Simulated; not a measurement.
Reaction (redistribution): `N[CH2][Zn][SiH3]` + `BOC[SiH3]` → `[BH2][Zn][SiH3]` + `NCOC[SiH3]`

Computed with an electronic-structure code on PBE0-D4/def2-TZVP structures; ΔE is electronic, products minus reactants. CCSD(T)/CBS adds triple-zeta CCSD(T) − MP2 to the extrapolated MP2 energy (def2 sets, frozen cores). DFT in def2-TZVPP. Scalar relativity is left out up to krypton. Each species was taken in one conformer, which may not be the lowest.

```tsv
level	ΔE (kJ/mol)
r2SCAN-D4	183.2
ωB97M-V	176.4
B2PLYP	184.8
PBE	184.3
r2SCAN	183.6
PBE0	176.1
MP2/def2-TZVPP	187.3
CCSD(T)/def2-TZVPP	177.7
```

(1) What does CCSD(T)/CBS give? (An estimate is asked.)

Largest T1 diagnostic among the species: 0.014.

## Answers

(1) The program gave: +179.5 kJ/mol. The listed levels differ from it by 3.7, -3.1, 5.3, 4.8, 4.1, -3.4, 7.8, -1.8 kJ/mol.

From PBE to PBE0 (25 % exact exchange), in def2-TZVPP and without D4, ΔE moves by −8.2 kJ/mol. In def2-TZVPP, CCSD(T) changes the Hartree–Fock value by +17.2 kJ/mol (the triples alone add +3.4 kJ/mol) and MP2 changes it by +26.9 kJ/mol.

CCSD(T)/CBS has its own doubt, a few kJ/mol, so smaller differences from it don't rank the levels.

Wall-clock times of runs on species here (8 to 14 atoms): PBE0-D4/def2-TZVPP single point (4 runs), 3.4 to 4.3 s each; CCSD(T)/def2-TZVPP single point (2 runs), 5.1 to 7.7 min each. They ran on 2 to 4 threads of various Arm Neoverse and Intel Xeon processors. The hosts were shared, and the program was a development build.
